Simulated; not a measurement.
Program: an electronic-structure code. Geometries: PBE0-D4/def2-TZVP. ΔE: electronic, gas phase. CCSD(T)/CBS is the MP2 limit (def2-TZVPP, def2-QZVPP) plus CCSD(T) − MP2 in def2-TZVPP, frozen cores. This one scheme is used for every species. Functionals use def2-TZVPP. Scalar relativity is left out up to krypton.

`[F][Zn-]1[O]C(C(F)(F)F)=CC(C(F)(F)F)=[O+]1` + CH₄ → `[CH3][Zn-]1[O]C(C(F)(F)F)=CC(C(F)(F)F)=[O+]1` + H–F  (formal exchange of groups at a Zn–F bond)

| species | r2SCAN energy (Eh) |
| --- | --- |
| `[F][Zn-]1[O]C(C(F)(F)F)=CC(C(F)(F)F)=[O+]1` | -2819.95592 |
| CH₄ | -40.50087 |
| `[CH3][Zn-]1[O]C(C(F)(F)F)=CC(C(F)(F)F)=[O+]1` | -2759.97984 |
| H–F | -100.44665 |

Q: Work out ΔE.

A: ΔE = (-2759.97984) + (-100.44665) − (-2819.95592) − (-40.50087) = 0.03030 Eh = +19.0 kcal/mol. CCSD(T)/CBS gives +18.9 kcal/mol.

Largest T1 diagnostic among the species: 0.016.

From BLYP to BHLYP (50 % exact exchange), in def2-TZVPP and without D4, ΔE moves by +1.9 kcal/mol. Leaving LDA and LC-ωPBE aside and taking each functional with its dispersion term where it has one, the values, not all of them listed here, spread over 4.6 kcal/mol, from PBE-D4 to B97M-V. LDA lies −2.8 kcal/mol from PBE without D4.

Wall-clock times of runs on species here (2 to 19 atoms): CCSD(T)/def2-TZVPP single point (2 runs), 0.25 to 0.55 s each on 2 threads; PBE0-D4/def2-TZVP relaxation (4 runs), 0.76 to 77 s each on 2 to 11 threads, plus one NVIDIA H100 GPU for 2 of the runs. The processor was AMD EPYC 7R13 (where recorded). Some hosts were shared, and the program was a development build.
